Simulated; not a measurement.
Results of a calculation; reference values are marked as such.
All-electron atom: Pr3+ in [Kr] 4d10 4f2 5s2 5p5 6p1 (not the ground configuration).

Code: a radial shooting solver on a logarithmic mesh with Libxc functionals. Model: scalar-relativistic Kohn-Sham, HCTH/407, spin-polarised, spherical densities, finite nucleus; open shells are filled with parallel spins first (spin-orbit coupling, left out, can overturn this in heavy ions); Fermi nuclear charge, rms radius 4.8919 fm.

Energy parts (Ry):
| part | energy |
|---|---|
| total | -18479.7665 |
| kinetic | 19623.0535 |
| electron-nucleus | -44679.3152 |
| Hartree | 7017.1083 |
| exchange-correlation | -440.6132 |

Orbitals (lengths in bohr, moments of r in powers of bohr):
orbital  occ.  eigenvalue (Ry)   <1/r>
1s up       1        -3075.063   64.65
1s down     1        -3075.056   64.65
2s up       1        -497.6497   14.92
2s down     1        -497.6448   14.92
2p up       3        -445.8440   14.11
2p down     3        -445.8371   14.11
3s up       1        -109.7326   5.432
3s down     1        -109.6771   5.434
3p up       3        -93.30616   5.140
3p down     3        -93.24988   5.143
3d up       5        -70.22239   4.880
3d down     5        -70.17750   4.882
4s up       1        -24.12078   2.274
4s down     1        -23.97652   2.274
4p up       3        -18.73196   2.098
4p down     3        -18.58598   2.099
4d up       5        -11.00889   1.837
4d down     5        -10.85583   1.839
4f up       2         -2.79966   1.324
4f down     0         -2.63388   1.321
5s up       1         -5.34506  0.9211
5s down     1         -5.16788  0.9130
5p up       3         -3.92457  0.8063
5p down     2         -3.77471  0.7911
5d up       0         -2.08869  0.6004
5d down     0         -2.02116  0.5777
6s up       0         -1.75622  0.3927
6s down     0         -1.71565  0.4403
6p up       1         -1.40405  0.3390
6p down     0         -1.23611  0.4355

The highest occupied level is 6p up at -19.103 eV. The configuration is held as typed, so some empty levels lie below it. The electron density at the nucleus is 4.33e+05 e/bohr^3 (large components only). Spin moment in Bohr magnetons: 4. The density falls to 0.001 e/bohr^3 at r = 4.53 bohr. The spin density at the nucleus is 0.044 e/bohr^3 (1s -0.622, 2s -0.063, 3s -3.856, 4s 0.535, 5s 4.051). Summed over all electrons, <r^2> = 48.86 bohr^2, which gives a Langevin (diamagnetic) susceptibility term of -38.7 x 10^-6 cm^3/mol.

Timing: the calculation behind this needed 0.32 s of wall time on one thread (processor not recorded).
